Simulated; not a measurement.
A set of 12 reactions (redistribution), with CCSD(T)/CBS values in kJ/mol:

```
                                                                                                         reaction      ΔE
                                                        `BC(=C)S[SiH2]F` + `BN(C)C` → `BN(C)[SiH2]F` + `BC(=C)SC`    -8.5
                        `O[SiH](Br)O[SiH3]` + `[F][Sn]([F])([F])[I]` → `O[Si](F)(Br)O[SiH3]` + `[F][SnH]([F])[I]`  -106.1
`[SiH3][GeH2][SiH2][SiH2][GeH3]` + `OB(F)[SiH2][SiH3]` → `O[B](F)[GeH2][SiH3]` + `[SiH3][SiH2][SiH2][SiH2][GeH3]`     4.9
                                      `[F][Sn]([F])([F])[Cl]` + `ClB[SeH]` → `[F][Sn]([F])([Cl])[Cl]` + `FB[SeH]`   -81.7
                                              `F[B]([AlH2])[SiH3]` + `FB(F)Br` → `FB([SiH3])Br` + `F[B](F)[AlH2]`   -43.3
                                                        `FC[Se][SiH3]` + `OC[AsH2]` → `OC[Se]CF` + `[SiH3][AsH2]`    13.5
                        `N[Si@@H](Cl)[Si@@H](N)Cl` + `[F][GeH2][CH2]Cl` → `N[SiH](Cl)CCl` + `N[SiH](Cl)[GeH2][F]`   -23.5
                                               `C[NH][SnH3]` + `CO[Si](F)(F)F` → `C[NH][SnH2][O]C` + `F[SiH](F)F`    80.5
                            `[SiH3]O/C=[N]\[GaH][Cl]` + `C=CC[SiH3]` → `[SiH3][CH2][GaH][Cl]` + `C=C/N=C/O[SiH3]`    20.0
                                        `B[SiH2]B[SiH2]C` + `C#C[SiH](C)Cl` → `B[SiH2][SiH](C)Cl` + `C#CB[SiH2]C`   -21.3
                                  `Cl[Si](Cl)(Br)Br` + `C[N](C)[AlH][F]` → `F[Si](Cl)(Br)Br` + `C[N](C)[AlH][Cl]`   -28.2
                                      `C[B](C)[AlH2]` + `CO[SiH2]S[SiH2]F` → `CO[B](C)[AlH2]` + `C[SiH2]S[SiH2]F`   -48.7
```

Isolated molecules relaxed with PBE0-D4/def2-TZVP; ΔE leaves out vibrations. CCSD(T)/CBS is the MP2 limit (def2-TZVPP, def2-QZVPP) plus CCSD(T) − MP2 in def2-TZVPP, frozen cores. Double bonds are as drawn, so ΔE can hold a change between cis and trans. DFT in def2-TZVPP. B3LYP here is the variant with VWN-RPA as its local correlation; programs differ in this. Elements past krypton have def2 core potentials. For As, Br, Ga, Ge, I, Se, Sn outer-core shells are correlated without core-valence functions, which leaves a few kJ/mol of doubt a bond. Scalar relativity is left out up to krypton. One conformer a species, not always the lowest. Close contacts that the SMILES don't draw, and that count in the energies: Cl···B 2.25 Å in `B[SiH2][SiH](C)Cl`.

(1) Give the mean, mean absolute and largest difference (level minus CCSD(T)/CBS, kJ/mol) for: PBE0-D4, B3LYP-D4, ωB97X-V, ωB97M-V, B2PLYP, PBE, PBE0, B3LYP, MP2/def2-TZVPP, SCS-MP2/def2-TZVPP, HF/def2-QZVPP, MP2/def2-QZVPP, SCS-MP2/def2-QZVPP, HF/CBS(def2). (Best estimate.)

The largest T1 diagnostic in the set is 0.015, for `B[SiH2]B[SiH2]C` (customary mark 0.02).

CCSD(T)/CBS is a level of theory with its own doubt, and the functionals carry their triple-zeta basis error, so these figures describe this set and don't rank the functionals.

Results:

(1) The program gave:
```json
{"level": "PBE0-D4", "mean": "-1.8", "mean absolute": "5.3", "largest": "-20.9"}
{"level": "B3LYP-D4", "mean": "-0.8", "mean absolute": "3.0", "largest": "-8.2"}
{"level": "ωB97X-V", "mean": "-0.1", "mean absolute": "2.0", "largest": "5.3"}
{"level": "ωB97M-V", "mean": "-1.3", "mean absolute": "3.6", "largest": "9.4"}
{"level": "B2PLYP", "mean": "-0.8", "mean absolute": "2.1", "largest": "4.9"}
{"level": "PBE", "mean": "-2.6", "mean absolute": "7.3", "largest": "-26.3"}
{"level": "PBE0", "mean": "-2.3", "mean absolute": "5.7", "largest": "-18.9"}
{"level": "B3LYP", "mean": "-1.6", "mean absolute": "3.8", "largest": "-10.7"}
{"level": "MP2/def2-TZVPP", "mean": "-0.3", "mean absolute": "1.9", "largest": "-5.0"}
{"level": "SCS-MP2/def2-TZVPP", "mean": "0.8", "mean absolute": "1.8", "largest": "4.8"}
{"level": "HF/def2-QZVPP", "mean": "2.0", "mean absolute": "12.2", "largest": "36.7"}
{"level": "MP2/def2-QZVPP", "mean": "-0.2", "mean absolute": "1.8", "largest": "-5.0"}
{"level": "SCS-MP2/def2-QZVPP", "mean": "1.0", "mean absolute": "1.9", "largest": "5.1"}
{"level": "HF/CBS(def2)", "mean": "2.1", "mean absolute": "12.2", "largest": "36.8"}
```

Wall times of runs on species here (4 to 17 atoms): PBE0-D4/def2-TZVPP single point (48 runs), 1.2 to 8.1 s each on 2 to 4 threads, plus one NVIDIA H100 GPU for 7 of the runs; CCSD(T)/def2-QZVPP single point, 6.5 s on one NVIDIA H100 GPU, with 2 threads; B97M-V/def2-TZVPP single point (30 runs), 2.6 to 20 s each on 2 to 4 threads, plus one NVIDIA H100 GPU for 3 of the runs; wB97M-V/def2-TZVPP single point (48 runs), 3 to 24 s each on 2 to 4 threads, plus one NVIDIA H100 GPU for 7 of the runs; PBE0-D4/def2-TZVP relaxation (48 runs), 5.5 s to 12 min each on 2 to 4 threads, plus one NVIDIA H100 GPU for 7 of the runs; CCSD(T)/def2-TZVPP single point (48 runs), 2.4 s to 16 min each on 2 to 4 threads, plus one NVIDIA H100 GPU for 8 of the runs. They ran on various AMD EPYC, Arm Neoverse and Intel Xeon processors (where recorded). Some hosts and some GPUs were shared with other jobs. The program was a development build.
